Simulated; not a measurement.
MnCl tetraethynylporphyrin (C₂₈H₁₂ClMnN₄). Charge 0, multiplicity 5. Geometry PBE-D4/def2-SVP; atoms count from 1.

Cartesian coordinates in Å:
```
C 4.818 -0.400 3.746
C 3.860 -0.322 2.984
C 2.746 -0.234 2.097
C 1.908 -1.363 1.967
C 2.127 -2.599 2.674
C 1.120 -3.450 2.297
C 0.296 -2.724 1.364
N 0.793 -1.454 1.161
C -0.851 -3.273 0.750
C -1.220 -4.609 1.085
C -1.536 -5.758 1.375
C -1.654 -2.571 -0.176
C -2.815 -3.140 -0.813
C -3.327 -2.170 -1.634
C -2.473 -1.017 -1.492
N -1.448 -1.277 -0.608
C -2.681 0.195 -2.186
C -3.802 0.286 -3.062
C -4.766 0.364 -3.816
C -1.839 1.322 -2.060
C -2.048 2.553 -2.780
C -1.042 3.404 -2.402
C -0.228 2.685 -1.455
N -0.719 1.410 -1.261
C 0.915 3.235 -0.836
C 1.276 4.577 -1.157
C 1.587 5.731 -1.434
C 1.723 2.530 0.084
C 2.897 3.092 0.703
C 3.409 2.121 1.524
C 2.543 0.976 1.398
N 1.522 1.233 0.507
H 5.660 -0.468 4.421
H 2.955 -2.777 3.367
H 0.936 -4.482 2.611
H -1.815 -6.770 1.633
H -3.177 -4.159 -0.641
H -4.204 -2.213 -2.288
H -5.618 0.434 -4.479
H -2.868 2.725 -3.485
H -0.850 4.431 -2.728
H 1.860 6.748 -1.675
H 3.268 4.105 0.518
H 4.296 2.158 2.164
Mn -0.124 0.074 0.164
Cl -1.413 0.840 1.873
```

Single mean-field runs in def2-TZVP are fitted with def2-universal-jkfit.

Q: Estimate the Mulliken populations of the heavy atoms from the PBE0/def2-TZVP orbitals of the program.

A: 
| atom | charge (e) | spin (α − β) | d electrons |
| --- | --- | --- | --- |
| C1 | -0.10 | 0.00 | – |
| C2 | 0.09 | 0.00 | – |
| C3 | -0.25 | 0.00 | – |
| C4 | 0.20 | 0.01 | – |
| C5 | -0.21 | 0.00 | – |
| C6 | -0.21 | 0.00 | – |
| C7 | 0.20 | 0.01 | – |
| N8 | -0.17 | -0.09 | – |
| C9 | -0.25 | 0.00 | – |
| C10 | 0.09 | 0.00 | – |
| C11 | -0.10 | 0.00 | – |
| C12 | 0.20 | 0.01 | – |
| C13 | -0.21 | 0.00 | – |
| C14 | -0.21 | 0.00 | – |
| C15 | 0.20 | 0.01 | – |
| N16 | -0.17 | -0.09 | – |
| C17 | -0.25 | 0.00 | – |
| C18 | 0.09 | 0.00 | – |
| C19 | -0.10 | 0.00 | – |
| C20 | 0.20 | 0.01 | – |
| C21 | -0.21 | 0.00 | – |
| C22 | -0.21 | 0.00 | – |
| C23 | 0.20 | 0.01 | – |
| N24 | -0.17 | -0.09 | – |
| C25 | -0.25 | 0.00 | – |
| C26 | 0.09 | 0.00 | – |
| C27 | -0.10 | 0.00 | – |
| C28 | 0.20 | 0.01 | – |
| C29 | -0.21 | 0.00 | – |
| C30 | -0.21 | 0.00 | – |
| C31 | 0.20 | 0.01 | – |
| N32 | -0.17 | -0.09 | – |
| Mn45 | 0.32 | 4.02 | 5.21 |
| Cl46 | -0.45 | 0.22 | – |
Mulliken values depend strongly on the basis.

Q: Where does the spin sit?

A: Summed by element: C 0.11, N -0.35, H 0.00, Mn 4.02, Cl 0.22, of 4 unpaired in all. Largest on single atoms: Mn45 4.02, Cl46 0.22, N8 -0.09.

Q: And the Mayer bond orders between heavy atoms (over 0.3, the first 40 of 41)?

A: N8–Mn45 0.68 (2.04 Å); N16–Mn45 0.68 (2.04 Å); N24–Mn45 0.68 (2.04 Å); N32–Mn45 0.68 (2.04 Å); Mn45–Cl46 0.94 (2.27 Å); C1–C2 2.63 (1.23 Å); C2–C3 1.29 (1.43 Å); C3–C4 1.24 (1.41 Å); C3–C31 1.24 (1.41 Å); C4–C5 1.21 (1.44 Å); C4–N8 1.22 (1.38 Å); C5–C6 1.51 (1.37 Å); C6–C7 1.21 (1.44 Å); C7–N8 1.22 (1.38 Å); C7–C9 1.24 (1.41 Å); C9–C10 1.29 (1.43 Å); C9–C12 1.24 (1.41 Å); C10–C11 2.63 (1.23 Å); C12–C13 1.21 (1.44 Å); C12–N16 1.22 (1.38 Å); C13–C14 1.51 (1.37 Å); C14–C15 1.21 (1.44 Å); C15–N16 1.22 (1.38 Å); C15–C17 1.24 (1.41 Å); C17–C18 1.29 (1.43 Å); C17–C20 1.24 (1.41 Å); C18–C19 2.63 (1.23 Å); C20–C21 1.21 (1.44 Å); C20–N24 1.22 (1.38 Å); C21–C22 1.51 (1.37 Å); C22–C23 1.21 (1.44 Å); C23–N24 1.22 (1.38 Å); C23–C25 1.24 (1.41 Å); C25–C26 1.29 (1.43 Å); C25–C28 1.24 (1.41 Å); C26–C27 2.63 (1.23 Å); C28–C29 1.21 (1.44 Å); C28–N32 1.22 (1.38 Å); C29–C30 1.51 (1.37 Å); C30–C31 1.21 (1.44 Å).
